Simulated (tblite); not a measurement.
C5H9BF2S.
SMILES with atom numbers: `[CH3:1][CH2:2][S:3]/[C:4]([CH3:5])=[CH:6]\[B:7]([F:8])[F:9]` (hydrogens: H10, H11, H12 on C1; H13, H14 on C2; H15, H16, H17 on C5; H18 on C6)

Computed with GFN2-xTB (tblite), gas phase: L-BFGS steps from a force-field or distance-geometry start until the largest atomic force falls under 0.01 eV/Å.

At the end of the run (lengths in Å): B7–F8 1.329, B7–F9 1.328, C2–S3 1.828, C2–H13 1.091, C2–H14 1.085, C1–H11 1.088, S3–C4 1.752, C6–B7–F9 127.9°, C4–C6–B7 134.5°, F8–B7–F9 112.4°, S3–C4–C5 109.5°, C1–C2–S3–C4 54°, C2–S3–C4–C5 -152°, S3–C4–C6–B7 11°, H18–C6–B7–F8 14°, H13–C2–C1–H10 60°.

Problem. These geometries were met on the way; a selection of coordinates is given. Order them by energy above the end point, lowest first.
A. B7–F8 1.318, B7–F9 1.320, C2–S3 1.837, C2–H13 1.090, C2–H14 1.087, C1–H11 1.090, S3–C4 1.769, C6–B7–F9 124.2°, C4–C6–B7 133.5°, F8–B7–F9 112.7°, S3–C4–C5 112.9°, C1–C2–S3–C4 73°, C2–S3–C4–C5 -179°, S3–C4–C6–B7 3°, H18–C6–B7–F8 74°, H13–C2–C1–H10 110°
B. B7–F8 1.315, B7–F9 1.316, C2–S3 1.859, C2–H13 1.087, C2–H14 1.081, C1–H11 1.079, S3–C4 1.784, C6–B7–F9 120.3°, C4–C6–B7 132.1°, F8–B7–F9 119.8°, S3–C4–C5 113.8°, C1–C2–S3–C4 70°, C2–S3–C4–C5 -179°, S3–C4–C6–B7 0°, H18–C6–B7–F8 70°, H13–C2–C1–H10 106°
C. B7–F8 1.388, B7–F9 1.386, C2–S3 1.814, C2–H13 1.109, C2–H14 1.089, C1–H11 1.086, S3–C4 1.781, C6–B7–F9 118.0°, C4–C6–B7 128.0°, F8–B7–F9 120.8°, S3–C4–C5 115.7°, C1–C2–S3–C4 70°, C2–S3–C4–C5 -178°, S3–C4–C6–B7 -1°, H18–C6–B7–F8 64°, H13–C2–C1–H10 103°
D. B7–F8 1.321, B7–F9 1.324, C2–S3 1.814, C2–H13 1.089, C2–H14 1.082, C1–H11 1.087, S3–C4 1.756, C6–B7–F9 124.6°, C4–C6–B7 135.0°, F8–B7–F9 112.6°, S3–C4–C5 108.2°, C1–C2–S3–C4 78°, C2–S3–C4–C5 177°, S3–C4–C6–B7 5°, H18–C6–B7–F8 63°, H13–C2–C1–H10 96°
E. B7–F8 1.459, B7–F9 1.452, C2–S3 1.758, C2–H13 1.141, C2–H14 1.131, C1–H11 1.122, S3–C4 1.785, C6–B7–F9 118.0°, C4–C6–B7 125.6°, F8–B7–F9 118.5°, S3–C4–C5 116.8°, C1–C2–S3–C4 68°, C2–S3–C4–C5 -177°, S3–C4–C6–B7 -1°, H18–C6–B7–F8 62°, H13–C2–C1–H10 99°

Solution. D (0.180 eV), A (0.293 eV), B (0.477 eV), C (0.866 eV), E (1.505 eV).

| step | E above end (eV) | rms distance from the end, all atoms (Å) | largest force (eV/Å) | rms shift of all bonds from the end (Å) |
| --- | --- | --- | --- | --- |
| 25 | 0.180 | 0.556 | 0.177 | 0.008 |
| 8 | 0.293 | 0.604 | 0.421 | 0.010 |
| 3 | 0.477 | 0.613 | 0.754 | 0.013 |
| 1 | 0.866 | 0.620 | 2.283 | 0.024 |
| 0 | 1.505 | 0.626 | 3.443 | 0.053 |

Rows stand in the order of the answer.

The GFN2-xTB geometry optimisation behind this (18 atoms in its input) took 1.5 s of wall time on one thread of Arm Neoverse N1, with a peak memory of 0.18 GiB. The host was shared with other jobs.
